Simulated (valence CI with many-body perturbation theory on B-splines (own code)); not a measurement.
Results of a calculation; reference values are marked as such.
Ts LXXVII: what the settings do

Level of theory: relativistic CI+MBPT: five valence electrons over a frozen Dirac-Fock core [Kr], radial functions for each j: 6 s, 6 p, 5 d, 5 f, 1 g, with the one-electron correlation potential Σ1, the two-electron term Σ2, the three-electron term Σ3, Breit, model QED; selected CI, second order for the rest, scaled by the run's own slope (own B-spline code, finite nucleus).

The last digits are not significant, and no measured levels were compared; by estimate large intervals hold to a few tenths of a per cent, small ones and those within an open d or f shell to about a per cent. The list stops below the first excitations out of the core. Only levels of the ground parity were solved; by the run's estimate the other parity begins above the list, which can be wrong where configurations are misplaced. The start configuration was taken from a lighter ion of the sequence.

The reference run has the lowest level (4d3/2^4 4d5/2) J=5/2 and an ionisation energy of 6035.09 eV. Its largest variational space holds 9997 state functions.

Levels are named by their leading jj configuration (3d3/2^4 stands for four electrons in 3d with j = 3/2), which in mixed levels can hold well under half, so a name can repeat and another be missing. Letters in brackets count levels of one name in rising energy.

Changed runs:
A. QED terms on → off; Breit term on → off
B. highest l in the core sums 6 → 5
C. size limit of the variational space 10000 → 3000; second order for the rest on → off
D. size limit of the variational space 10000 → 100; second order for the rest on → off (bad on purpose)

Excitation energies of the reference run in cm⁻¹, and shifts in cm⁻¹:

```tsv
Level	Reference	A	B	C	D
(4d3/2^3 4d5/2^2) J=5/2 [a]	1492370	+18146	+20	+229	-1375
(4d3/2^3 4d5/2^2) J=7/2 [a]	1557190	+21130	+24	+266	-371
(4d3/2^3 4d5/2^2) J=11/2	1568430	+27495	+40	-96	-507
(4d3/2^3 4d5/2^2) J=3/2 [a]	1570160	+17371	+24	-98	-189
(4d3/2^3 4d5/2^2) J=9/2	1602240	+23825	+26	+235	+236
(4d3/2^3 4d5/2^2) J=5/2 [b]	1627820	+20869	+23	+453	+927
(4d3/2^3 4d5/2^2) J=7/2 [b]	1650000	+21497	+24	+361	+976
(4d3/2^3 4d5/2^2) J=1/2	1662110	+18108	+15	-490	-948
(4d3/2^3 4d5/2^2) J=3/2 [b]	1770190	+16591	+29	-27	+2936
Ionisation energy (eV)	6035.09	+4.60	+0.06	-0.10	-1.01
```

Cost: 5 timed runs behind this took 41 to 60 s of wall time each (median 57 s), on one thread of Intel Xeon Platinum 8259CL (Skylake/Cascade Lake). The hosts were shared with other jobs.
